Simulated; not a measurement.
Consider the ligand exchange at a Ge–C bond: `[CH3][GeH2][C]1=CC1` + `N=CO` → `[CH3][GeH2]/[N]=C\O` + `C1=CC1`.

Program: an electronic-structure code. Geometries: PBE0-D4/def2-TZVP. ΔE: electronic, gas phase. CBS: MP2 limit from def2 TZ/QZ plus the TZ coupled-cluster correction, frozen cores. This one scheme is used for every species. Functionals use def2-TZVPP. B3LYP here is the variant with VWN-RPA as its local correlation; programs differ in this. For Ge outer-core shells are correlated without core-valence functions, which leaves a few kJ/mol of doubt a bond. Scalar relativity is left out up to krypton. Each species was taken in one conformer, which may not be the lowest.

`[CH3][GeH2][C]1=CC1`:

Cartesian coordinates in Å:
```
C 1.659 -0.429 -1.445
Ge 1.106 -0.364 0.425
C -0.689 0.317 0.543
C -1.548 1.261 0.319
C -2.124 0.054 0.960
H 2.681 -0.800 -1.527
H 1.611 0.570 -1.881
H 0.998 -1.088 -2.008
H 2.039 0.562 1.228
H 1.132 -1.768 1.054
H -1.750 2.249 -0.060
H -2.382 0.072 2.019
H -2.732 -0.636 0.373
```

`N=CO`:

```xyz
6

N    -0.671   -0.579   -0.539
C     0.026    0.040    0.306
O     1.035    0.839   -0.052
H    -1.389   -1.136   -0.089
H    -0.079    0.021    1.393
H     1.078    0.815   -1.019
```

`[CH3][GeH2]/[N]=C\O`:

```xyz
12

C     1.438   -1.124    0.976
Ge   -0.093    0.061    0.835
N    -1.005   -0.407   -0.703
C    -1.309    0.371   -1.638
O    -1.082    1.694   -1.771
H     1.095   -2.159    0.950
H     2.117   -0.958    0.139
H     1.976   -0.950    1.909
H     0.381    1.548    0.809
H    -1.074   -0.103    2.007
H    -1.840    0.016   -2.525
H    -0.605    2.011   -0.990
```

`C1=CC1`:

Z-matrix (Å, degrees):
```
C
C 1 1.498
C 1 1.498 2 50.9
H 1 1.090 2 119.6 3 105.7
H 1 1.090 2 119.6 3 -105.7
H 2 1.076 1 145.6 3 -180.0
H 3 1.076 1 145.6 2 180.0
```

| level | ΔE (kJ/mol) | difference from CCSD(T)/CBS |
| --- | --- | --- |
| PBE-D4 | 10.1 | -0.1 |
| r2SCAN-D4 | 8.8 | -1.4 |
| PBE0-D4 | 11.7 | 1.5 |
| B3LYP-D4 | 9.0 | -1.2 |
| ωB97X-V | 9.8 | -0.4 |
| ωB97M-V | 10.4 | 0.2 |
| B2PLYP | 9.4 | -0.8 |
| PBE | 10.4 | 0.2 |
| r2SCAN | 8.7 | -1.5 |
| PBE0 | 11.8 | 1.6 |
| B3LYP | 9.5 | -0.7 |
| HF/def2-TZVPP | 10.7 | 0.5 |
| MP2/def2-TZVPP | 12.4 | 2.2 |
| SCS-MP2/def2-TZVPP | 11.9 | 1.7 |
| CCSD/def2-TZVPP | 12.9 | 2.7 |
| CCSD(T)/def2-TZVPP | 11.9 | 1.7 |
| HF/def2-QZVPP | 10.1 | -0.1 |
| MP2/def2-QZVPP | 11.2 | 1.0 |
| SCS-MP2/def2-QZVPP | 10.8 | 0.6 |
| HF/CBS(def2) | 10.0 | -0.2 |
| MP2/CBS(def2) | 10.7 | 0.5 |
| CCSD/CBS(def2) | 11.1 | 0.9 |
| CCSD(T)/CBS | 10.2 | 0 |

Largest T1 diagnostic among the species: 0.014.

CCSD(T)/CBS has its own doubt, a few kJ/mol and more with outer-core shells, so smaller differences from it don't rank the levels.

Wall-clock times of runs on species here (6 to 13 atoms): PBE0-D4/def2-TZVPP single point (4 runs), 0.3 to 3.9 s each on 2 to 4 threads, plus one NVIDIA H100 GPU for one of the runs; PBE-D4/def2-TZVPP single point (4 runs), 0.35 to 3.3 s each on 2 to 4 threads, plus one NVIDIA H100 GPU for one of the runs; B97M-V/def2-TZVPP single point (2 runs), 0.8 to 3.3 s each on 2 to 4 threads; CCSD(T)/def2-TZVPP single point (4 runs), 1.8 s to 6.6 min each on 2 to 4 threads, plus one NVIDIA H100 GPU for one of the runs; PBE0-D4/def2-TZVP vibrational analysis (2 runs), 9.5 to 23 s each on 2 to 4 threads; CCSD(T)/def2-QZVPP single point, 9.2 min on 2 threads. They ran on various AMD EPYC and Arm Neoverse processors. The hosts and some GPUs were shared, and the program was a development build.
